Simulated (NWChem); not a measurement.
```
             SMILES    formula  geometry optimised at
-  ----------------  ---------  ---------------------
A  CN[Si](Cl)(Cl)Cl  CH4Cl3NSi          PBE0/def2-SVP
B      [SiH2](Cl)CF   CH4ClFSi    PBE-D3(BJ)/def2-SVP
C          [O]=[Hf]        HfO  PBE0-D3(BJ)/def2-TZVP
D                 I         HI          PBE0/def2-SVP
```

Problem. Rank by static isotropic polarisability, lowest first, as NWChem gives it at PBE/def2-SVP; def2 core potentials past Kr. Flexible species stand in one conformer each, which need not be the lowest.

Solution. D (20.8 bohr³), B (45.1 bohr³), A (64.0 bohr³), C (81.9 bohr³)
